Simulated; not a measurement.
The structure below was handed to an optimiser as a first guess. Si(OH)2, start shape: bent 150.

```xyz
5

Si     0.0910     0.0000    -0.4046
O      1.7803     0.0000     0.0481
H      1.9487     0.0000     1.0034
O     -1.5983     0.0000     0.0481
H     -2.2218     0.0000    -0.6950
```
Charge 0, spin multiplicity 1.

Q: Does this structure survive relaxation with PBE/def2-TZVP, restricted, and what comes out?

A: After 10 energy evaluations the energy has fallen by 37.3 kcal/mol and the intended bonds are there, in a shape that is bent, 99°. The end point (Cs): minimum.

Final geometry:
Distances (Å): Si1–O2 1.662, Si1–O4 1.685, O2–H3 0.976, O4–H5 0.972; angles (°): O2–Si1–O4 99.4, Si1–O2–H3 116.6, Si1–O4–H5 114.9.

Bonds are judged by distance (1.2 times the sum of covalent radii, 1.32 for bridging hydrogen, 1.5 where pieces are held stiffly; atoms across a flat four-ring of two O, N, S or halogen bridges, and doubly bridged s-block atoms, are not joined).
